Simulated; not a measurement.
**Two structures, one formula**

The two ends of one reaction step of C$_{5}$H$_{12}$OZn, closed shell (PBE0-D4/def2-TZVP).

A:

Zn1  (-1.233, -0.968, -1.130)
C2  (-0.923, -2.682, -0.235)
C3  (-1.596, 0.517, -2.354)
O4  (-0.560, 0.380, 0.761)
C5  (0.554, 0.779, 1.023)
C6  (0.836, 1.502, 2.304)
C7  (1.710, 0.555, 0.093)
H8  (-1.443, -2.708, 0.727)
H9  (-1.264, -3.537, -0.825)
H10  (0.143, -2.827, -0.033)
H11  (-0.672, 1.025, -2.649)
H12  (-2.233, 1.261, -1.866)
H13  (-2.097, 0.194, -3.270)
H14  (1.709, 1.071, 2.802)
H15  (-0.031, 1.468, 2.960)
H16  (1.084, 2.544, 2.079)
H17  (2.211, -0.372, 0.392)
H18  (1.360, 0.440, -0.933)
H19  (2.445, 1.359, 0.154)
(Å)

B:

```
19
angstrom
Zn -1.1619 0.6895 -1.4122
C 0.0254 -1.3045 0.5631
C -2.5244 0.5166 -2.7547
O 0.1070 0.9895 -0.2013
C 0.6873 0.0650 0.6852
C 0.5099 0.5992 2.1028
C 2.1713 -0.0475 0.3511
H -1.0435 -1.2314 0.7910
H 0.1452 -1.6957 -0.4536
H 0.4619 -2.0340 1.2503
H -2.1490 0.8329 -3.7299
H -3.3931 1.1290 -2.5050
H -2.8497 -0.5228 -2.8340
H 0.9832 -0.0534 2.8413
H -0.5528 0.6828 2.3433
H 0.9545 1.5933 2.1801
H 2.6903 -0.7170 1.0424
H 2.3013 -0.4298 -0.6646
H 2.6370 0.9384 0.4048
```

Computed with an electronic-structure code (basis: def2-TZVPP); correlated methods freeze the cores. The 3s and 3p shells of Cu and Zn are frozen; filled d shells are correlated. B3LYP uses VWN-RPA correlation.

Which structure is lower at CCSD(T), and by how much? (An estimate is asked for; the value comes from the calculation.)

Computed: B, by 0.780 eV (electronic energy, against the other). By their contacts, A is a complex of C₂H₆Zn ([CH3][Zn][CH3]) + C₃H₆O (CC(C)=O) and B is C₅H₁₂OZn ([CH3][Zn][O][C]([CH3])([CH3])[CH3]).

All methods give the same order:

```tsv
method	E(B) − E(A) (eV)
SPW92	-0.964
PBE-D4	-0.638
BLYP-D4	-0.528
r2SCAN-D4	-0.701
B97M-V	-0.702
PBE0-D4	-0.744
B3LYP-D4	-0.616
r2SCAN0-D4	-0.774
BHLYP-D4	-0.716
CAM-B3LYP-D4	-0.713
wB97X-V	-0.765
wB97M-V	-0.695
B2PLYP	-0.669
PBE-QIDH	-0.859
RPA on PBE	-0.772
HF	-0.544
MP2	-0.874
CCSD	-0.781
CCSD(T)	-0.780
```

The T1 diagnostic stays at or below 0.014.

Labels in which every atom is bracketed show which atoms are joined, not bond orders.

For scale, one of the runs: CCSD(T)/def2-TZVPP, 418 basis functions, launched by `dft run in.yaml --threads 5 --pin off --events-out ev --progress --plain --max-ram 66560MiB --backend cuda --devices 0, --max-vram 37GiB`. Hardware: 5 CPU threads of an AMD EPYC 7R13 and a share of one NVIDIA H100, shared host. Wall time 41 s; peak host memory 0.97 GiB.
